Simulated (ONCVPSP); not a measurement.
**mercury (Hg): ONCV pseudisation with PBE, fully relativistic reference atom.**

The input file (ONCVPSP 4.0.1):

```
# ATOM AND REFERENCE CONFIGURATION
# atsym  z   nc   nv     iexc    psfile
  Hg 80.00   10    4        4      upf
#
#   n    l    f
    1    0    2.00
    2    0    2.00
    2    1    6.00
    3    0    2.00
    3    1    6.00
    3    2   10.00
    4    0    2.00
    4    1    6.00
    4    2   10.00
    4    3   14.00
    5    0    2.00
    5    1    6.00
    5    2   10.00
    6    0    2.00
#
# PSEUDOPOTENTIAL AND OPTIMIZATION
# lmax
    2
#
#   l,   rc,      ep,       ncon, nbas, qcut
    0    1.40    0.00    3    7   11.20
    1    1.10    0.00    4    8    8.40
    2    1.25    0.00    3    6    6.70
#
# LOCAL POTENTIAL
# lloc, lpopt,  rc(5),   dvloc0
    4    2    0.85    2.00
#
# VANDERBILT-KLEINMAN-BYLANDER PROJECTORs
# l, nproj, debl
    0    2    3.10
    1    2    2.70
    2    2    2.20
#
# MODEL CORE CHARGE
# icmod, fcfact, rcfact
    3    2.25    1.35
#
# LOG DERIVATIVE ANALYSIS
# epsh1, epsh2, depsh
   -6.00    5.00    0.04
#
# OUTPUT GRID
# rlmax, drl
    6.00    0.01
#
# TEST CONFIGURATIONS
# ncnf
    4
# nvcnf
#   n    l    f
    4
    5    0    2.00
    5    1    6.00
    5    2   10.00
    6    0    1.00
#
    4
    5    0    2.00
    5    1    6.00
    5    2   10.00
    6    0    0.00
#
    4
    5    0    2.00
    5    1    6.00
    5    2    9.00
    6    0    0.00
#
    4
    5    0    2.00
    5    1    6.00
    5    2    9.00
    6    0    2.00
#
```

Command:

```bash
oncvpspr.x < Hg.dat > Hg.out
```

Output (shortened: citation, most of the input echo, consistency checks and plot data are left out):

```
ONCVPSP  (Optimized Norm-Conservinng Vanderbilt PSeudopotential)
relativistic version 4.0.1

#   n    l    f        energy (Ha)
    1    0    2.00    -3.0519655D+03
    2    0    2.00    -5.4044498D+02
    2    1    6.00    -4.4683610D+02    -5.1842682D+02
    3    0    2.00    -1.2823320D+02
    3    1    6.00    -1.0248110D+02    -1.1833902D+02
    3    2   10.00    -8.2747640D+01    -8.6144553D+01
    4    0    2.00    -2.8193633D+01
    4    1    6.00    -2.0126082D+01    -2.3954984D+01
    4    2   10.00    -1.2497119D+01    -1.3210772D+01
    4    3   14.00    -3.4453753D+00    -3.5994418D+00
    5    0    2.00    -4.3321561D+00
    5    1    6.00    -2.2640533D+00    -2.9353555D+00
    5    2   10.00    -3.3663532D-01    -4.0405960D-01
    6    0    2.00    -2.5096782D-01

Reference configufation results
  iterations    25
  all-electron total energy (Ha)   -1.96621543D+04

Begin loop to  construct optimized pseudo wave functions
and semi-local pseudopoentials for all angular momenta

Calculating optimized projector #   1

 for l=   0

    Fraction of norm inside rc  0.942691
    Optimizing pswf for qcut=  11.21 a_B^-1,  ecut=  62.82 Ha
    Residual kinetic energy error=  4.02D-08 Ha
 ERROR pspot:  first pseudo wave function has node,          program will stop
 ERROR pspot: try changing psp parameters for this l
```

The run stopped because the optimised pseudo-wave of the first projector has a node, so the radial equation cannot be inverted for a potential.

The run took about 0.16 s on one core of a shared server CPU.
